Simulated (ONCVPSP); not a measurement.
How hard is this No (Z = 102) ONCV potential?

- Element: No
- Generator: ONCVPSP 4.0.1
- Type: optimised norm-conserving Vanderbilt (ONCV)
- Functional: PBE
- Relativity: scalar-relativistic
- Frozen core: [Xe] 4f14 5d10
- Valence charge: 24
- Reference configuration: 5f14 6s2 6p6 7s2
- Partial waves: 6s+7s: rc 1.20 bohr, ncon 4, nbas 7, qcut 4.5 1/bohr, 2 projectors; 6p: rc 1.85 bohr, ncon 4, nbas 8, qcut 8.9 1/bohr, 2 projectors, debl 0.3 Ha; d scattering state at 0.3 Ha: rc 1.45 bohr, ncon 4, nbas 8, qcut 6.2 1/bohr, 2 projectors, debl 1.5 Ha; 5f: rc 0.85 bohr, ncon 4, nbas 7, qcut 14.8 1/bohr, 2 projectors, debl 0.4 Ha
- Local potential: polynomial inside 0.55 bohr (lpopt 5, dvloc0 2 Ha)
- Core correction: polynomial model core, fcfact 0.35

In the p channel the program set the typed energies aside and used -0.941, 0.250 Ha.

Problem. For each optimised wave give the share of its norm inside rc, the residual kinetic energy above qcut (Ha) and the cutoffs (Ha) for errors of 10, 1, 0.1 and 0.01 mHa per electron.

Solution.

```csv
wave,norm inside rc,residual KE,10 mHa,1 mHa,0.1 mHa,0.01 mHa
6s,0.530,1.4e-01,58.8,78.7,90.5,123.3
7s,0.030,1.7e-02,11.9,46.6,107.3,126.7
6p,0.741,1.9e-08,16.8,22.4,27.0,30.8
p projector 2,0.084,2.9e-09,13.2,20.0,25.2,29.4
d projector 1,0.041,6.7e-04,4.5,7.7,99.8,118.9
d projector 2,0.127,1.8e-02,24.5,120.0,148.4,193.4
5f,0.395,6.5e-04,86.4,105.3,242.2,291.6
f projector 2,0.002,3.0e-06,27.1,55.0,79.8,100.2
```

The occupied waves need 105 Ha and 242 Ha for 1 and 0.1 mHa. Rows with under 1 % of the norm inside rc give no meaningful cutoff. Note: ghosts flagged at negative energy: s at -1508.6 eV, s at -162.6 eV, p at -1139.2 eV, d at -4510.1 eV, d at -102.8 eV; GHOST(+) flagged for p at 91.4 eV. A true bound ghost makes a file unfit for plane-wave use. 1 of 4 tests not solved or not reliable.

The ONCVPSP run behind this took 5.8 s of wall time on one thread (processor not recorded).
